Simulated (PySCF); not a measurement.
**Diatomics of Sn with the sixth-period p block**

r²SCAN with double-zeta basis sets in PySCF, for the lowest determinant that a PBE0 search found; no spin–orbit coupling. De refers to high-spin ground-configuration atoms. A positive dipole means M(−)Sn(+).

```json
{"M": "Tl", "basis": "def2-SVP", "state (unpaired electrons)": "quartet (σ ↑, π ↑↑)", "Re (Å)": "2.906", "ωe (cm⁻¹)": "124", "De (eV)": "2.07", "μ (D)": "-2.14"}
{"M": "Pb", "basis": "def2-SVP", "state (unpaired electrons)": "triplet (π ↑↑)", "Re (Å)": "2.840", "ωe (cm⁻¹)": "164", "De (eV)": "2.29", "μ (D)": "-0.66"}
{"M": "Bi", "basis": "def2-SVP", "state (unpaired electrons)": "doublet (π ↑)", "Re (Å)": "2.727", "ωe (cm⁻¹)": "182", "De (eV)": "2.08", "μ (D)": "0.60"}
{"M": "At", "basis": "def2-SVP", "state (unpaired electrons)": "doublet (π ↑)", "Re (Å)": "2.826", "ωe (cm⁻¹)": "170", "De (eV)": "2.85", "μ (D)": "1.87"}
```

The shortest bond is that of SnBi (2.727 Å), the longest that of TlSn (2.906 Å).

The state changes along the series, so neighbouring rows are not always alike in their bonding.

These are scalar-relativistic numbers at best; spin–orbit coupling would shift them, the dissociation energy most. States were picked by a PBE0 search and need not be the measured ground states.
